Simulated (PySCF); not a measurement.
## Structure elucidation problem

An unknown has the formula C₇H₇NP₂. Its calculated NMR data are:

1H NMR (600 MHz, computed): δ 9.08 (m, 2H), 8.47 (m, 1H), 8.03 (m, 2H), 6.96 (m, 1H), 6.57 (m, 1H).

13C{1H} NMR (computed): δ 159.3 (C), 157.4 (CH), 155.8 (CH, 2C), 143.8 (CH2), 128.3 (CH, 2C).

One computed conformer, equivalent nuclei averaged, non-relativistic, no solvent. Shieldings: GIAO PBE0/pcSseg-1; geometry from GFN2-xTB; PySCF 2.14.

δ = σ(ref) − σ, references computed at the same level: 1H (σref 31.72), 13C (σref 186.93) vs TMS.

Question: Propose a structure and justify it.

Answer: 
1. 5 carbon signals for 7 carbons: some carbons are equivalent by symmetry or fast rotation.
2. Carbon types of the structure: 1 × C, 5 × CH, 1 × CH2, which accounts for all hydrogens.
3. δC 159.3: substituted aromatic carbon.
4. δC 157.4: alkene CH; as expected for a trigonal carbon in a double bond.
5. δC 155.8: aromatic CH next to a ring nitrogen; the adjacent pyridine-type nitrogen withdraws density from it.
6. δC 143.8: terminal =CH2 carbon; as expected for a trigonal carbon in a double bond.
7. δC 128.3: aromatic CH; the aromatic region.
8. δH 9.08: hydrogen on an aromatic CH next to a ring nitrogen; ring current plus the neighbouring ring nitrogen.
9. δH 8.03: hydrogen on an aromatic CH; the ring current deshields protons in the ring plane.

Structure: `C=C/P=P/c1ccncc1`.

This is the structure that produced the data.

Splittings by 31P in the carbon and heteronuclear signals aren't shown, as no couplings were computed. Shifts are as computed. Against solution values, carbons near 30 ppm lie about +3 ppm off and those near 130 ppm about +5 ppm. Of 1211 compounds with measured shifts, 218 miss one by over three times the rms of a fit or turn the order of signals round; such compounds aren't used in these exercises. Multiplicities follow the n + 1 count of equivalent neighbours, as no J values were calculated; m marks all less simple cases, F and P coupling included.

Run time: the PBE0/pcSseg-1 NMR shielding run behind this (17 atoms in its input) needed 68 s (wall time) on one thread of Arm Neoverse V1, with a peak memory of 0.97 GiB. The host was shared with other jobs, which can slow a run.
